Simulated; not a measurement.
Kinetic energies: the exact non-interacting value of the Kohn-Sham orbitals and orbital-free approximations, in hartree. Species: Lu2+ [Xe] 4f14 6s1; Xe36+ [Ar]; Ru3+ [Kr] 4d5. Calculated with a radial shooting solver on a logarithmic mesh with Libxc functionals: non-relativistic Kohn-Sham, exchange-only PBE, spin-polarised, spherical densities, point nucleus. Every spin shell is full or empty, so the densities are truly spherical. Functionals are evaluated on that one density, not self-consistently.

\begin{tabular}{lrrr}
functional & Lu2+ & Xe36+ & Ru3+ \\ \hline
exact & 13850.7 & 6212.82 & 4439.15 \\
Thomas-Fermi & 13177 & 5795.4 & 4195.3 \\
von Weizsacker & 5111.7 & 2999.1 & 1926.8 \\
TF + vW & 18289 & 8794.5 & 6122.1 \\
TF + vW/9 & 13745 & 6128.7 & 4409.4 \\
TF + vW/5 & 14200 & 6395.2 & 4580.7 \\
LC94 & 13844 & 6174.5 & 4442.8 \\
revAPBEK & 13869 & 6193.4 & 4454.1 \\
Perdew 92 & 13746 & 6129.3 & 4409.8 \\
LKT & 16152 & 7601.9 & 5336.2 \\
PG1 & 15645 & 7309.7 & 5145.7 \\
Ernzerhof & 13776 & 6156.5 & 4422.9 \\
\end{tabular}

Cost: 3 timed runs behind this took 0.1 to 0.25 s of wall time each, on one thread (processor not recorded).
